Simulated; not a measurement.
The structure below was handed to an optimiser as a first guess. HfFCl3, start shape: square planar, trans Cl/Cl, Cl/F.

```xyz
5

Hf     0.0000    -0.0950     0.0000
Cl     2.9254    -0.0950     0.0000
Cl     0.0000     2.8303     0.0000
Cl    -2.9254    -0.0950     0.0000
F      0.0000    -2.5452     0.0000
```
Charge 0, spin multiplicity 1.

Calculation: PBE0/def2-TZVP with def2 ECPs, restricted.

After 8 energy evaluations the energy has fallen by 617.2 kJ/mol and the intended bonds are there, in a shape that is square planar, trans Cl/Cl, Cl/F. The end point (C2v): first-order saddle, 133i cm⁻¹. The lowest imaginary mode moves mainly F5. The symmetry of the start probably held the run here.
Followed downhill from there, the structure relaxes by a further 212.2 kJ/mol and now the bonds are those of the previous point, in a shape that is tetrahedral (now against before: Cl–Hf 2.33 against 2.37/2.38 Å; sorted bond angles differing by up to 71°). The end point (C3v): minimum.

Final distances Hf1–Cl2 2.326 Å, Hf1–Cl3 2.326 Å, Hf1–Cl4 2.326 Å, Hf1–F5 1.881 Å; angles at Hf1 109, 109, 109, 110, 110, 110°.

Spin–orbit coupling is left out, which matters for heavy atoms. Bonds are judged by distance (1.2 times the sum of covalent radii, 1.32 for bridging hydrogen, 1.5 where pieces are held stiffly; atoms across a flat four-ring of two O, N, S or halogen bridges, and doubly bridged s-block atoms, are not joined).
